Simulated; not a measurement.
Ac, 89 electrons, occupied as [Rn] 6d1 7s2 (the NIST ground configuration). Method: scalar-relativistic Kohn-Sham, PBE, spin-polarised, spherical densities, point nucleus; open shells are filled with parallel spins first (spin-orbit coupling, left out, can overturn this in heavy ions); computed with a radial shooting solver on a logarithmic mesh with Libxc functionals.

Normalised radial functions P(r) = r R(r), r in bohr:

```
   r/bohr * 6p down, o 7s up, + 7p up (the largest magnitude, 0.841, reaches the edge; | marks zero, & curves that meet)
 0.001533                             &o
 0.001814                             &o
 0.002146                             &o
 0.002538                             &o
 0.002979                             &o
 0.003524                             &o
 0.004168                             +&
 0.004931                             +&
 0.005833                             +&
   0.0069                             +&
 0.008097                             +&
 0.009579                             |&*
  0.01133                             |&*
   0.0134                             o+ *
  0.01586                             o+ *
  0.01876                             o+  *
  0.02219                            o|+  *
  0.02604                            o|+   *
   0.0308                           o |+   *
  0.03644                           o |+   *
   0.0431                           o |+  *
  0.05099                            o|+*
  0.06031                            o&
  0.07078                           *+o
  0.08372                         *  +| o
  0.09904                       *   + |  o
   0.1172                      *    + |  o
   0.1386                        *   +| o
   0.1639                           *+o
   0.1924                            o|+*
   0.2276                          o  | +    *
   0.2692                         o   |  +     *
   0.3185                          o  | +     *
   0.3767                             o+  *
   0.4457                         *  +|  o
    0.523                   *      +  |    o
   0.6186               *         +   |    o
   0.7318                *         +  |  o
   0.8657                       *   o+|
    1.024                       o     | +  *
    1.211                    o        |    +          *
    1.433                     o       |     +                 *
    1.682                         o   |     +                    *
    1.989                             | o +                     *
    2.353                             |+      o            *
    2.784                         +   |             o*
    3.293                     +       |        *       o
    3.895                 +           |    *            o
    4.571               +             | *             o
    5.407               +             |*           o
    6.397                +            *        o
    7.567                  +          *    o
    8.951                     +       *  o
    10.59                        +    *o
    12.43                          +  &
     14.7                           + &
    17.39                            +&
    20.57                             &
```

6p down: eigenvalue -19.937 eV, 4 radial nodes at r = 0.0622, 0.177, 0.411, 0.951 bohr, <r> = 1.97 bohr, 90 % of the charge inside 2.85 bohr. 7s up: eigenvalue -4.112 eV, 6 radial nodes at r = 0.0163, 0.0665, 0.171, 0.377, 0.812, 1.90 bohr, <r> = 4.30 bohr, 90 % of the charge inside 6.26 bohr. 7p up (empty): eigenvalue -1.277 eV, 5 radial nodes at r = 0.0621, 0.177, 0.410, 0.931, 2.40 bohr, <r> = 6.23 bohr, 90 % of the charge inside 9.29 bohr.

Time and hardware: the calculation behind this needed 0.42 s of wall time on one thread (processor not recorded).
